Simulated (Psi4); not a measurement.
Cl2Hg, singlet, geometry from GFN2-xTB (such geometries of metal compounds can be far from the true shape) (core potentials on Hg).

The Psi4 input:
```
memory 2 GB

molecule mol {
0 1
  Hg    0.000000    0.000000    0.000000
  Cl    0.000000    0.000000    2.301269
  Cl   -0.000000   -0.000000   -2.301269
}

set basis def2-svpd
set reference rks

energy('m06-2x')
print_variables()
```

Q: What does this run give for the nuclear repulsion energy, total energy?

A: 
```json
{
 "nuclear_repulsion_energy": "189.5939 Eh",
 "total_energy": "-1073.5308 Eh"
}
```
